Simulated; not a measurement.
Excited configurations of neutral plutonium: one electron is placed in a higher orbital outside [Rn] 5f6 7s1. The ground configuration is [Rn] 5f6 7s2. All-electron calculation, scalar-relativistic Kohn-Sham, r2SCAN, spin-polarised, spherical densities, finite nucleus; open shells are filled with parallel spins first (spin-orbit coupling, left out, can overturn this in heavy ions); meta-GGA in the generalised Kohn-Sham scheme; Fermi nuclear charge, rms radius 5.8948 fm. Program: a radial shooting solver on a logarithmic mesh with Libxc functionals. Excitation = E - E(ground); binding = E(ion) - E, where the ion is the core of charge +1; n* = 1/sqrt(2 binding) in atomic units, and the quantum defect is n - n*.

| outer orbital | excitation (eV) | binding (eV) | n* | quantum defect | eigenvalue (eV) | <r> (bohr) |
|---|---|---|---|---|---|---|
| 6d | 1.307 | 4.125 | 1.816 | 4.184 | -1.378 | 3.666 |
| 7p | 1.847 | 3.585 | 1.948 | 5.052 | -1.963 | 5.670 |
| 7f | 4.825 | 0.607 | 4.733 | 2.267 | -0.349 | 29.82 |

The Delta-SCF ionisation energy is 5.432 eV (NIST Atomic Spectra Database: 6.026 eV, measured). Self-interaction in the functional shifts the binding energies and quantum defects, so they are the method's values and not measured ones. Open shells are spherical and high-spin; term and fine-structure splittings are not resolved. Spin-orbit splitting is averaged out at the scalar-relativistic level.

Timing: 5 timed runs behind this took 0.29 to 0.39 s of wall time each (median 0.31 s), on one thread (processor not recorded).
